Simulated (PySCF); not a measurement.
## Partial charges of `C=C([SiH2]O[SiH3])SC`

Compound: C3H10OSSi2.
SMILES with atom numbers: `[CH2:1]=[C:2]([SiH2:3][O:4][SiH3:5])[S:6][CH3:7]` (hydrogens: H8, H9 on C1; H10, H11 on Si3; H12, H13, H14 on Si5; H15, H16, H17 on C7)

Cartesian coordinates in Å at the GFN2-xTB level; atoms count from 1:
```
atom  x, y, z in Å
C1    -1.6807    1.1305   -0.6342
C2    -0.5756    0.8001    0.0242
Si3    1.1606    1.3801   -0.4711
O4     2.0565    0.1055   -0.8999
Si5    2.6643   -1.4007   -0.8818
S6    -0.5578   -0.2344    1.4522
C7    -2.2955   -0.7254    1.6896
H8    -1.6192    1.7718   -1.4970
H9    -2.6708    0.7999   -0.3660
H10    1.8168    2.0236    0.6646
H11    1.0691    2.2015   -1.6743
H12    1.6479   -2.3145   -0.3650
H13    2.9863   -1.6703   -2.2814
H14    3.8473   -1.3623   -0.0248
H15   -2.6493   -1.2664    0.8167
H16   -2.2996   -1.3781    2.5568
H17   -2.9076    0.1511    1.8815
```

Density: PBE0/pcSseg-1 (PySCF); schemes: Mulliken, IAO, Hirshfeld and ESP-fitted. One conformer (not necessarily the lowest) at the GFN2-xTB geometry, without solvent, vibrations or thermal averaging. GFN2-xTB frequencies show an imaginary mode (24i cm⁻¹), so this geometry is no minimum at that level.

Question: Tabulate the Mulliken, IAO, Hirshfeld and ESP-fitted charges.

Answer: In e:

```json
{"atom": "C1", "environment": "terminal =CH2 carbon", "Mulliken": "-0.109", "IAO": "-0.338", "Hirshfeld": "-0.119", "ESP-fitted": "-0.308"}
{"atom": "C2", "environment": "fully substituted alkene carbon", "Mulliken": "-0.624", "IAO": "-0.395", "Hirshfeld": "-0.111", "ESP-fitted": "-0.079"}
{"atom": "Si3", "environment": "oxygen-bound silicon", "Mulliken": "+0.999", "IAO": "+1.026", "Hirshfeld": "+0.397", "ESP-fitted": "+0.443"}
{"atom": "O4", "environment": "siloxane oxygen", "Mulliken": "-0.718", "IAO": "-0.886", "Hirshfeld": "-0.304", "ESP-fitted": "-0.375"}
{"atom": "Si5", "environment": "oxygen-bound silicon", "Mulliken": "+0.732", "IAO": "+0.888", "Hirshfeld": "+0.388", "ESP-fitted": "+0.604"}
{"atom": "S6", "environment": "sulfide sulfur", "Mulliken": "+0.044", "IAO": "+0.154", "Hirshfeld": "+0.030", "ESP-fitted": "-0.114"}
{"atom": "C7", "environment": "S-methyl carbon", "Mulliken": "-0.403", "IAO": "-0.507", "Hirshfeld": "-0.114", "ESP-fitted": "-0.404"}
{"atom": "H8", "environment": "vinylic hydrogen", "Mulliken": "+0.115", "IAO": "+0.154", "Hirshfeld": "+0.044", "ESP-fitted": "+0.134"}
{"atom": "H9", "environment": "vinylic hydrogen", "Mulliken": "+0.113", "IAO": "+0.143", "Hirshfeld": "+0.041", "ESP-fitted": "+0.151"}
{"atom": "H10", "environment": "Si–H hydrogen", "Mulliken": "-0.123", "IAO": "-0.148", "Hirshfeld": "-0.081", "ESP-fitted": "-0.085"}
{"atom": "H11", "environment": "Si–H hydrogen", "Mulliken": "-0.138", "IAO": "-0.144", "Hirshfeld": "-0.077", "ESP-fitted": "-0.079"}
{"atom": "H12", "environment": "Si–H hydrogen", "Mulliken": "-0.113", "IAO": "-0.143", "Hirshfeld": "-0.084", "ESP-fitted": "-0.129"}
{"atom": "H13", "environment": "Si–H hydrogen", "Mulliken": "-0.127", "IAO": "-0.145", "Hirshfeld": "-0.081", "ESP-fitted": "-0.136"}
{"atom": "H14", "environment": "Si–H hydrogen", "Mulliken": "-0.125", "IAO": "-0.148", "Hirshfeld": "-0.081", "ESP-fitted": "-0.128"}
{"atom": "H15", "environment": "methyl hydrogen", "Mulliken": "+0.158", "IAO": "+0.159", "Hirshfeld": "+0.048", "ESP-fitted": "+0.159"}
{"atom": "H16", "environment": "methyl hydrogen", "Mulliken": "+0.162", "IAO": "+0.174", "Hirshfeld": "+0.057", "ESP-fitted": "+0.198"}
{"atom": "H17", "environment": "methyl hydrogen", "Mulliken": "+0.157", "IAO": "+0.158", "Hirshfeld": "+0.048", "ESP-fitted": "+0.148"}
```

Mean size of the charges over all atoms: IAO 0.336 e, Mulliken 0.292 e, ESP-fitted 0.216 e, Hirshfeld 0.124 e. Each set sums to the total charge, 0, to within 0.001 e. The IAO scheme projects the occupied orbitals on a minimal set of polarised atomic orbitals and counts the electrons in each atom's part of it. The ESP scheme is a least-squares fit of atom-centred charges to the potential on four shells outside the van der Waals surface, with the total charge fixed.

Lowest charge. The schemes don't all agree: Mulliken O4 (-0.718); IAO O4 (-0.886); Hirshfeld O4 (-0.304); ESP-fitted C7 (-0.404).

Highest charge. The schemes don't all agree: Mulliken Si3 (+0.999); IAO Si3 (+1.026); Hirshfeld Si3 (+0.397); ESP-fitted Si5 (+0.604).

Question: How closely do the schemes follow one another over all atoms?

Answer: Correlation coefficient and root-mean-square difference: IAO with Hirshfeld 0.98, 0.283 e; Mulliken with IAO 0.97, 0.105 e; Mulliken with Hirshfeld 0.96, 0.249 e; IAO with ESP-fitted 0.93, 0.227 e; Hirshfeld with ESP-fitted 0.92, 0.125 e; Mulliken with ESP-fitted 0.87, 0.219 e.

Question: Sum the charges by element, for elements with more than one atom.

Answer: 
| element | atoms | Mulliken | IAO | Hirshfeld | ESP-fitted |
| --- | --- | --- | --- | --- | --- |
| C | 3 | -1.136 | -1.240 | -0.344 | -0.791 |
| Si | 2 | +1.731 | +1.914 | +0.785 | +1.047 |
| H | 10 | +0.079 | +0.058 | -0.168 | +0.233 |

The PBE0/pcSseg-1 NMR shielding run behind this (17 atoms in its input) took 56 s of wall time on one thread of Arm Neoverse N1, with a peak memory of 0.84 GiB. The host was shared with other jobs, which can slow a run.
